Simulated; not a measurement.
Ba33+, 23 electrons, occupied as [Ar] 3d5.

Calculated with a radial shooting solver on a logarithmic mesh with Libxc functionals: scalar-relativistic Kohn-Sham, RPBE, spin-polarised, spherical densities, point nucleus; open shells are filled with parallel spins first (spin-orbit coupling, left out, can overturn this in heavy ions).

Energy parts (hartree):
part                       energy
total                  -7393.2420
kinetic                 7842.5917
electron-nucleus      -16543.7311
Hartree                 1454.9705
exchange-correlation    -147.0731

Orbitals (lengths in bohr, moments of r in powers of bohr):
1s up: occ. 1; eigenvalue (hartree) -1425.373; <r^2> 0.0008881
1s down: occ. 1; eigenvalue (hartree) -1425.369; <r^2> 0.0008881
2s up: occ. 1; eigenvalue (hartree) -271.3906; <r^2> 0.01405
2s down: occ. 1; eigenvalue (hartree) -270.7505; <r^2> 0.01401
2p up: occ. 3; eigenvalue (hartree) -249.2669; <r^2> 0.01115
2p down: occ. 3; eigenvalue (hartree) -248.7859; <r^2> 0.01111
3s up: occ. 1; eigenvalue (hartree) -93.92228; <r^2> 0.08724
3s down: occ. 1; eigenvalue (hartree) -93.21902; <r^2> 0.08780
3p up: occ. 3; eigenvalue (hartree) -86.90071; <r^2> 0.08501
3p down: occ. 3; eigenvalue (hartree) -86.16891; <r^2> 0.08569
3d up: occ. 5; eigenvalue (hartree) -77.73243; <r^2> 0.06866
3d down: occ. 0; eigenvalue (hartree) -76.80927; <r^2> 0.06950
4s up: occ. 0; eigenvalue (hartree) -46.40481; <r^2> 0.3321
4s down: occ. 0; eigenvalue (hartree) -46.17114; <r^2> 0.3342
4p up: occ. 0; eigenvalue (hartree) -43.64434; <r^2> 0.3413
4p down: occ. 0; eigenvalue (hartree) -43.40556; <r^2> 0.3438

The highest occupied level is 3d up at -2115.2 eV. The density falls to 0.001 e/bohr^3 at r = 0.84 bohr. Summed over all electrons, <r^2> = 1.127 bohr^2, which gives a Langevin (diamagnetic) susceptibility term of -0.893 x 10^-6 cm^3/mol. For comparison, the ionisation energy in NIST's Atomic Spectra Database is 2142 eV (theoretical). In exact Kohn-Sham theory the highest level is minus the ionisation energy, but local and semilocal functionals leave it too shallow, through self-interaction and a potential that decays too fast; potentials with the right tail come closer.

The calculation behind this needed 0.15 s of wall time on one thread (processor not recorded).
